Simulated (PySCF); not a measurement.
## Static response to an electric field

C₄H₁₂BN.
Cartesian coordinates in Å at the PBE0-D3(BJ)/def2-SVP level; atoms count from 1:
```
atom  x, y, z in Å
C1    -1.6899    1.4759   -0.0638
B2    -0.9935    0.0454   -0.0482
C3    -1.8673   -1.2813   -0.1374
N4     0.4125   -0.0485    0.0500
C5     1.1347   -1.2972    0.0605
C6     1.2904    1.0913    0.1547
H7    -2.7724    1.4079   -0.2442
H8    -1.2682    2.1439   -0.8336
H9    -1.5558    1.9943    0.9020
H10   -2.9461   -1.0687   -0.1339
H11   -1.6649   -1.9732    0.6977
H12   -1.6514   -1.8434   -1.0628
H13    1.8605   -1.3458   -0.7721
H14    0.4516   -2.1482   -0.0363
H15    1.7083   -1.4227    0.9975
H16    1.8902    1.0495    1.0825
H17    2.0032    1.1293   -0.6898
H18    0.7215    2.0274    0.1619
```

Level: PBE0/def2-SVPD (PySCF), static field, nuclei fixed, core orbitals frozen in the response. The polarisability tensor in these axes (au):

```
x   86.66 -0.69  1.92
y   -0.69 77.20  0.53
z    1.92  0.53 59.78
```

Q: Diagonalise the tensor; give its mean and Δα, where Δα² is half the sum of the squared differences of the eigenvalues.

A: Principal values 59.63, 77.17 and 86.84 au; mean 74.55 au = 11.05 Å³ = 12.29 × 10⁻⁴⁰ C²·m²/J; Δα = 23.90 au (32 % of the mean).

Q: What is the dipole moment, and where does it point?

A: (1.22, -0.08, 0.09) D, 1.23 D in size, pointing from the negative to the positive side. Measured along this direction, the outermost atoms are H7 and H10 at the negative end and H16, H13, H15 and H17 at the positive end.

Q: Rayleigh depolarisation ratio (linearly polarised light, static tensor)?

A: ρ = 3Δα²/(45ᾱ² + 4Δα²) = 1712.9/(250075 + 2283.9) = 0.00679.

Q: What molar refraction does this α imply?

A: Lorentz–Lorenz: R = (4π/3)N_A α = 2.5225 cm³/(mol·Å³) × 11.05 Å³ = 27.9 cm³/mol, in the limit of long wavelengths.

Q: In TDDFT the mean static polarisability is Σ f/ω² over all singlet excitations (ω in hartree). How much of it do the 10 lowest give? Their energies (eV) and oscillator strengths: 6.21, 0.0139; 6.92, 0.2927; 7.19, 0.0189; 7.29, 0.0000; 7.47, 0.0002; 7.66, 0.0319; 7.84, 0.0033; 8.21, 0.0001; 8.36, 0.0009; 8.39, 0.0206.

A: They add up to 5.74 au, 7.7 % of the 74.55 au; the largest single term is 4.53 au, from the state at 6.92 eV. Terms in order: 0.27, 4.53, 0.27, 0.00, 0.00, 0.40, 0.04, 0.00, 0.01, 0.22 au. Higher excitations give the rest. The strengths listed sum to 0.382.

Geometry: PBE0-D3(BJ)/def2-SVP; no solvent, vibrations or thermal averaging.

Time and hardware: the TDDFT PBE0/def2-SVPD run behind this (18 atoms in its input) took 62 s (wall time) on one thread (processor not recorded).
